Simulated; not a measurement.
Coulomb parameter of the 5d shell of the gold ion Au3+ in the model configuration [Xe] 4f14 5d7 6s1, as a second difference U = [E(n + 0.5) + E(n - 0.5) - 2 E(n)] / (0.5)^2 with all orbitals relaxed. "Bare": the charge of the atom changes with n. "Screened": the 6s shell takes up the change at fixed total charge, which measures U(5d,5d) + U(6s,6s) - 2 U(5d,6s). Calculated with a radial shooting solver on a logarithmic mesh with Libxc functionals: Dirac Kohn-Sham, BLYP, spin-unpolarised, spherical densities, finite nucleus; open shells are shared between the two j in proportion to 2j + 1; Fermi nuclear charge, rms radius 5.4371 fm. Estimate both.

Answer. U(bare) = 14.050 eV, U(screened by 6s) = 1.489 eV.

Timing: 5 timed runs behind this took 0.24 to 0.25 s of wall time each (median 0.24 s), on one thread (processor not recorded).
